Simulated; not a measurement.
Consider the ligand exchange at the Si–C bond: `O[SiH2][CH2][GeH3]` + `PS` → `O[SiH2]PS` + `[CH3][GeH3]`.

Computed with an electronic-structure code on PBE0-D4/def2-TZVP structures; ΔE is electronic, products minus reactants. CBS: MP2 limit from def2 TZ/QZ plus the TZ coupled-cluster correction, frozen cores. This one scheme is used for every species. DFT in def2-TZVPP. For Ge outer-core shells are correlated without core-valence functions, which leaves a few kJ/mol of doubt a bond. Scalar relativity is left out up to krypton. One conformer a species, not always the lowest.

| level | ΔE (kcal/mol) | difference from CCSD(T)/CBS |
| --- | --- | --- |
| PBE-D4 | -6.8 | -2.9 |
| B97M-V | -5.6 | -1.7 |
| BHLYP-D4 | -3.9 | 0.0 |
| ωB97M-V | -3.7 | 0.2 |
| BLYP | -5.2 | -1.3 |
| r2SCAN | -5.4 | -1.5 |
| PBE0 | -5.6 | -1.7 |
| r2SCANh | -5.2 | -1.3 |
| BHLYP | -3.5 | 0.4 |
| RPA@PBE/def2-TZVPP | -2.5 | 1.4 |
| MP2/def2-SVP | -3.3 | 0.6 |
| CCSD(T)/def2-SVP | -3.2 | 0.7 |
| HF/def2-TZVPP | -2.1 | 1.8 |
| HF/def2-QZVPP | -2.0 | 1.9 |
| MP2/def2-QZVPP | -3.9 | 0.0 |
| HF/CBS(def2) | -2.0 | 1.9 |
| CCSD(T)/CBS | -3.9 | 0 |

Largest T1 diagnostic among the species: 0.013.

From PBE to PBE0 (25 % exact exchange), in def2-TZVPP and without D4, ΔE moves by +0.9 kcal/mol. Leaving LDA and LC-ωPBE aside and taking each functional with its dispersion term where it has one, the values, not all of them listed here, spread over 3.2 kcal/mol, from revPBE-D4 to ωB97M-V.

CCSD(T)/CBS has its own doubt, a few kJ/mol and more with outer-core shells, so smaller differences from it don't rank the levels.

Wall-clock times of runs on species here (5 to 12 atoms): revPBE-D4/def2-TZVPP single point (4 runs), 0.8 to 4 s each; BHLYP-D4/def2-TZVPP single point (4 runs), 1.1 to 7 s each; MP2/def2-QZVPP single point (3 runs), 18 to 52 s each; PBE0-D4/def2-TZVP vibrational analysis (4 runs), 20 s to 4.9 min each. They ran on 2 to 4 threads of Arm Neoverse V1 or Intel Xeon at 2.6 GHz (where recorded). Some hosts were shared, so the times are rough. The program was a development build.
